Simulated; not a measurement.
Polarisabilities and homonuclear dispersion coefficients (atomic units). Calculated with a radial shooting solver on a logarithmic mesh with Libxc functionals: non-relativistic Kohn-Sham, LDA (Slater exchange, Perdew-Wang correlation), spin-polarised, spherical densities, point nucleus; open shells are filled with parallel spins first (spin-orbit coupling, left out, can overturn this in heavy ions). Response by self-consistent Sternheimer equations with the Hartree and adiabatic LDA kernel. For heavy and open-shell atoms this level of theory can miss by tens of per cent. "Uncoupled" leaves out the induced potential. Quadrupole and octupole values are given only where no p, d or f shell is open. The Sternheimer factor gamma scales a distant field gradient at the nucleus by 1 - gamma.

species          configuration  alpha1 (bohr^3)  alpha1, uncoupled  alpha2 (bohr^5)  alpha3 (bohr^7)     C6     C8  Sternheimer gamma  recommended alpha1
Xe                        [Xe]            28.79              47.85            237.5             3971  308.0  13280               -159       27.32 +/- 0.2
Cs+                       [Xe]            16.48              28.07            96.82             1088  143.6   4505               -106                   -
Ba2+                      [Xe]            10.99              18.93            51.29            432.3  81.05   2022              -80.1                   -
La3+                      [Xe]            7.946              13.78            31.39            207.5  50.85   1055              -64.5                   -
Ce4+                      [Xe]            6.045              10.52            21.62            112.0  34.14  604.1              -53.4                   -
Pr5+                      [Xe]            4.765              8.307            19.25            65.64  24.05  363.3              -42.4                   -
Nd6+     [Kr] 4d10 4f2 5s2 5p4            3.938              6.984                -                -  16.47      -                  -                   -
Pm7+     [Kr] 4d10 4f3 5s2 5p3            3.249              5.784                -                -  11.62      -                  -                   -
Sm8+     [Kr] 4d10 4f4 5s2 5p2            2.716              4.863                -                -  8.287      -                  -                   -

Recommended values: Schwerdtfeger and Nagle, table of static dipole polarisabilities (2023 update), measured or computed.

Beside tabulated values, note that relativity, absent from the non-relativistic runs, is large for the heavy elements.

Cost: 9 timed runs behind this took 1 to 4.4 s of wall time each (median 1.1 s), on one thread (processor not recorded).
